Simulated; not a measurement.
All values below come from frozen-core CCSD(T)/def2-TZVPP // B3LYP-D3(BJ)/def2-TZVP. The geometry is that of the parent before the electron was removed.

Input:
```yaml
crystal:
  periodic: [false, false, false]
  atoms:
    - { symbol: Cl, position_ang: [-1.910476, -1.116387, 0.041309] }
    - { symbol: In, position_ang: [-0.004462, 0.229715, -0.013242] }
    - { symbol: Cl, position_ang: [1.952405, -1.038861, 0.08288] }
    - { symbol: H, position_ang: [-0.037466, 1.925532, -0.110946] }
basis:
  gaussian: { orbitals: def2-TZVPP }
correlation:
  method: ccsd_t
total_charge: 1
magnetization:
  spin_polarized: true
  initial_magnetization: 1
```

Output:

```
WARN dft: RAYON_NUM_THREADS=2 ignored (pool sized by the plan → 2); use --threads N
Functional definition: HF
1055 factors; integrals over basis functions are off by at most 9.0e-4 eV
mean field evaluation 1: about -30159.5965 eV, gradient 2.5e1 eV
mean field evaluation 2: about -30159.5986 eV, gradient 2.5e1 eV
mean field evaluation 4: about -30163.9423 eV, gradient 2.8e0 eV
mean field evaluation 8: about -30164.1211 eV, gradient 3.3e-1 eV
mean field evaluation 16: about -30164.1333 eV, gradient 6.1e-2 eV
mean field evaluation 32: about -30164.9659 eV, gradient 1.2e-3 eV
mean field evaluation 64: about -30164.1343 eV, gradient 4.4e-5 eV
mean field evaluation 96: about -30164.8499 eV, gradient 3.0e0 eV
mean field evaluation 128: about -30164.7832 eV, gradient 4.6e-4 eV
mean field evaluation 160: about -30164.9615 eV, gradient 6.7e-1 eV
mean field evaluation 192: about -30164.7831 eV, gradient 4.1e-2 eV
mean field evaluation 224: about -30163.9484 eV, gradient 7.2e-2 eV
mean field evaluation 256: about -30163.9593 eV, gradient 2.6e-1 eV
mean field evaluation 288: about -30163.8699 eV, gradient 1.5e0 eV
mean field evaluation 320: about -30163.9477 eV, gradient 2.0e-1 eV
mean field evaluation 352: about -30163.8612 eV, gradient 8.6e-1 eV
mean field evaluation 384: about -30164.0802 eV, gradient 2.7e0 eV
mean field evaluation 416: about -30163.9325 eV, gradient 1.0e0 eV
mean field -30164.96591558 eV, -1108.5420508493 hartree, gradient 5.1e-6 eV, S^2 0.761065; 15 other end points of the search recorded, 0 dependent functions left out
determinant -30164.96591558 eV, -1108.5420508493 hartree, with singles and doubles -30182.74222534 eV, -1109.1953181838 hartree
determinant -30164.96589436 eV, -1108.5420500693 hartree, with singles and doubles -30182.74220717 eV, -1109.1953175162 hartree
determinant -30164.78321179 eV, -1108.5353366089 hartree, with singles and doubles -30182.51394518 eV, -1109.1869290427 hartree
determinant -30164.78319131 eV, -1108.5353358563 hartree, with singles and doubles -30182.51392519 eV, -1109.1869283080 hartree
determinant -30164.44204467 eV, -1108.5227989486 hartree, with singles and doubles -30182.64675705 eV, -1109.1918097887 hartree
determinant -30164.13427188 eV, -1108.5114885070 hartree, with singles and doubles -30182.49349405 eV, -1109.1861774775 hartree
determinant -30164.96591558 eV, -1108.5420508493 hartree, with singles and doubles -30182.68046907 eV, -1109.1930486826 hartree
determinant -30164.96589436 eV, -1108.5420500693 hartree, with singles and doubles -30182.68045080 eV, -1109.1930480111 hartree
determinant -30164.78321179 eV, -1108.5353366089 hartree, with singles and doubles -30182.45189818 eV, -1109.1846488573 hartree
determinant -30164.78319131 eV, -1108.5353358563 hartree, with singles and doubles -30182.45187805 eV, -1109.1846481178 hartree
determinant -30164.44204467 eV, -1108.5227989486 hartree, with singles and doubles -30182.58615516 eV, -1109.1895827106 hartree
determinant -30164.96591558 eV, -1108.5420508493 hartree, with singles and doubles -30182.70335037 eV, -1109.1938895550 hartree
determinant -30164.96589436 eV, -1108.5420500693 hartree, with singles and doubles -30182.70333377 eV, -1109.1938889451 hartree
determinant -30164.78321179 eV, -1108.5353366089 hartree, with singles and doubles -30182.46590785 eV, -1109.1851637035 hartree
determinant -30164.78319131 eV, -1108.5353358563 hartree, with singles and doubles -30182.46588982 eV, -1109.1851630409 hartree
determinant -30164.44204467 eV, -1108.5227989486 hartree, with singles and doubles -30182.59420227 eV, -1109.1898784364 hartree
determinant -30164.13427188 eV, -1108.5114885070 hartree, with singles and doubles -30182.51120941 eV, -1109.1868285051 hartree
14 core orbitals not correlated
reference -30164.96591558 eV, -1108.5420508493 hartree; 14, 13 occupied and 120, 121 virtual orbitals, 1055 factors
second order -16.67513950 eV of doubles, -0.00000000 eV of singles
cycle   1  -17.73742932 eV  change    5.5e-6 eV  update   4.8e-6
perturbative correction -0.67417686 eV, -0.0247755427 hartree
Total energy: -30183.37752176 eV, -1109.2186648967 hartree
```

Cost: very roughly 19 core-minutes.
